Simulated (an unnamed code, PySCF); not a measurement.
Species: BH₂, charge -1, multiplicity 1. 
Geometry from a B3LYP-D3(BJ)/def2-TZVP (unnamed code) optimisation:
SMILES: [BH2-]
```xyz
3

B     -0.2176    -0.0297    -0.0544
H      0.4359    -0.5187     0.8912
H      0.6519     0.6671    -0.6190
```
Charge -1, spin multiplicity 1.

Total electronic energies in hartree. Frozen core in correlated methods unless marked; unrestricted references for open shells; no spin-orbit coupling. Non-relativistic unless marked X2C. CBS marks a two-point X^-3 extrapolation of the correlation energy; Hartree-Fock from the larger set.

| level | program | energy (Eh) |
|---|---|---|
| HF/STO-3G | unnamed code | ___ |
| HF/def2-SVPD | unnamed code | -25.68469 |
| HF/cc-pwCVTZ | unnamed code | -25.71101 |
| HF/def2-TZVPPD | unnamed code | -25.71828 |
| RI-HF/aug-cc-pVTZ | unnamed code | ___ |
| TPSS-D4/def2-TZVPD | PySCF + dftd4 | -25.95167 |
| B3LYP/def2-TZVPD | PySCF | -25.95090 |
| SCS-MP2/def2-TZVPP | unnamed code | -25.84397 |
| CCSD/def2-TZVPPD | unnamed code | -25.86217 |
| CCSD/def2-QZVPP | unnamed code | ___ |
| CCSD/def2-QZVPPD | unnamed code | -25.86952 |
| X2C-CCSD(T)/cc-pVTZ-DK | unnamed code | -25.86442 |
| CCSDT(Q)/cc-pVDZ | unnamed code | -25.82053 |
| CCSD(T)/CBS(aug-cc-pVTZ,aug-cc-pVQZ) | unnamed code | -25.8800 |
| CCSD(T)/CBS(def2-TZVPPD,def2-QZVPPD) | unnamed code | -25.8786 |

What belongs in the gaps?


- HF/STO-3G, energy (Eh): -25.15241
- RI-HF/aug-cc-pVTZ, energy (Eh): -25.72041
- CCSD/def2-QZVPP, energy (Eh): -25.86689
